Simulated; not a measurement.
The gradient vanishes at this geometry of [BHN]−.

```xyz
3

B     -0.0262     0.0002    -0.0003
N      1.2489    -0.0105     0.0140
H     -1.2226     0.0103    -0.0137
```
Charge -1, spin multiplicity 1.

Problem. Is this stationary point a minimum or a saddle point for PBE/def2-TZVPD, unrestricted? Give the evidence from the Hessian.

Solution. Minimum. Harmonic wavenumbers (cm⁻¹): 625, 625, 1682, 2655. No other multiplicity that converged ends lower. At this point <S²> = 0.00.
